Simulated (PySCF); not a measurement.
PySCF input (CCSD(T)/cc-pVDZ):

```python
from pyscf import gto, scf, mp, cc as ccmod

mol = gto.M(
    atom='''
    Si   -0.36500329   -0.33486679   -0.05555181
    O    -1.47066482   -1.34923935   -0.22382837
    Cl   -0.40165457    1.56710758   -0.72588034
    Cl    1.39432308   -0.65639877    0.87695989
    ''',
    basis='cc-pvdz',
    charge=0,
    spin=0,
    verbose=4,
)

mf = scf.RHF(mol)
mf.conv_tol = 1e-10
mf.max_cycle = 100
mf.kernel()
mp2 = mp.MP2(mf, frozen=16).run()
cc = ccmod.CCSD(mf, frozen=16)
cc.max_cycle = 100
cc.kernel()
et = cc.ccsd_t()
print(f'E(CCSD(T)) = {cc.e_tot + et:.9f}')
```

End of the output:

```
Extra cycle  E= -1282.88545953379  delta_E= -6.82e-13  |g|= 7.75e-07  |ddm|= 1.72e-06
converged SCF energy = -1282.88545953379

******** <class 'pyscf.mp.mp2.RMP2'> ********
nocc = 12, nmo = 52
frozen orbitals 16
E(RMP2) = -1283.43027975026  E_corr = -0.544820216467217
E(SCS-RMP2) = -1283.40833699063  E_corr = -0.52287745683736
E_corr(same-spin) = -0.151046311065346
E_corr(oppo-spin) = -0.393773905401871

******** <class 'pyscf.cc.ccsd.CCSD'> ********
CC2 = 0
CCSD nocc = 12, nmo = 52
frozen orbitals 16
max_cycle = 100
direct = 0
conv_tol = 1e-07
conv_tol_normt = 1e-05
diis_space = 6
diis_start_cycle = 0
diis_start_energy_diff = 1e+09
Init t2, MP2 energy = -1283.43027972467  E_corr(MP2) -0.544820190883283
Init E_corr(CCSD) = -0.544820190883482
cycle = 1  E_corr(CCSD) = -0.54737075520557  dE = -0.00255056432  norm(t1,t2) = 0.082325
cycle = 2  E_corr(CCSD) = -0.56428104924995  dE = -0.016910294  norm(t1,t2) = 0.0322972
cycle = 3  E_corr(CCSD) = -0.563145223823366  dE = 0.00113582543  norm(t1,t2) = 0.0225246
cycle = 4  E_corr(CCSD) = -0.565378389048479  dE = -0.00223316523  norm(t1,t2) = 0.00682332
cycle = 5  E_corr(CCSD) = -0.565554837887679  dE = -0.000176448839  norm(t1,t2) = 0.00160578
cycle = 6  E_corr(CCSD) = -0.565418283572252  dE = 0.000136554315  norm(t1,t2) = 0.000682007
cycle = 7  E_corr(CCSD) = -0.565389314630988  dE = 2.89689413e-05  norm(t1,t2) = 0.000210934
cycle = 8  E_corr(CCSD) = -0.565398907603774  dE = -9.59297279e-06  norm(t1,t2) = 0.000100039
cycle = 9  E_corr(CCSD) = -0.565405055821567  dE = -6.14821779e-06  norm(t1,t2) = 4.0185e-05
cycle = 10  E_corr(CCSD) = -0.565403397918865  dE = 1.6579027e-06  norm(t1,t2) = 1.1767e-05
cycle = 11  E_corr(CCSD) = -0.565403961556851  dE = -5.63637987e-07  norm(t1,t2) = 5.19289e-06
cycle = 12  E_corr(CCSD) = -0.565403585580311  dE = 3.75976541e-07  norm(t1,t2) = 2.28683e-06
cycle = 13  E_corr(CCSD) = -0.56540358110904  dE = 4.47127035e-09  norm(t1,t2) = 8.97327e-07
CCSD converged
E(CCSD) = -1283.450863114899  E_corr = -0.5654035811090404
CCSD(T) correction = -0.0165926271877932
E(CCSD(T)) = -1283.467455742
```
